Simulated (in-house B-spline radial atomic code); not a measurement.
# Response and correlation of the americium ion Am⁸¹⁺

Closed shell [Ne] 3s2 (3p1/2)2. Computed with a B-spline radial code for spherical atoms: Dirac-Hartree-Fock, relativistic RPA (time-dependent Dirac-Hartree-Fock) for the response and second-order many-body perturbation theory for correlation, no-pair Dirac-Coulomb Hamiltonian, finite nucleus.

The shells are closed in jj coupling only; the real ground state mixes other jj configurations.

Command:
```bash
python run_mb.py task.json out
```
Settings (nuclear radius in fm, box in bohr, cutoff in hartree; a minus after a letter marks j = l - 1/2):
```
basis_form          2
Z                   95
core_configuration  [Ne] 3s2 3p-2
rms_radius          5.9048
mass_number         243
speed_of_light      137.036
box_radius          1.325
lmax                7
intervals           53
virtual_cutoff      225625.0
```

Cost of the run: 1.2 s on 1 thread of Arm Neoverse V1 (shared host).

```
multipole (bohr³, bohr⁵, bohr⁷)   uncoupled  coupled RPA
                         dipole    0.000476    0.0004795
                     quadrupole  7.1956e-06            ?
                       octupole  1.0042e-07   1.0387e-07
```

Question: What is the coupled quadrupole polarisability?

Answer: 7.6807e-06 atomic units, +7 % against the uncoupled value.

Question: Which subshells carry the dipole polarisability?

Answer: 3s1/2 56.8 %, 3p1/2 41.1 %, 2p3/2 1.6 %.

Question: What does the dipole shielding factor come to?

Answer: The dipole shielding factor is 0.147, against the exact N/Z = 14/95 = 0.147 of the non-relativistic theorem.

Dipole polarisability at imaginary frequency:

```csv
u (Eh),α(iu) (bohr³)
0,0.0004795
37.1,0.000353
111,0.000131
223,5.555e-05
371,2.986e-05
743,1.209e-05
1490,4.137e-06
3710,8.101e-07
```

Question: What dispersion coefficients follow for two such ions (the dispersion part alone)?

Answer: C6 = (3/π)∫α(iu)²du = 1.154e-05 hartree·bohr⁶ and C8 = 1.039e-06 hartree·bohr⁸.

Second-order correlation energy by the highest angular momentum of the excited pair (hartree): s -0.03591, p -0.2469, d -0.3706, f -0.0843, g -0.0283, h -0.01051, i -0.004761, k -0.002459.

Question: What is the second-order correlation energy at the partial-wave limit?

Answer: The listed waves sum to -0.78368 hartree; extrapolating the increments as (l + 1/2)⁻⁴ gives -0.7887 hartree, -1.53 eV per electron.
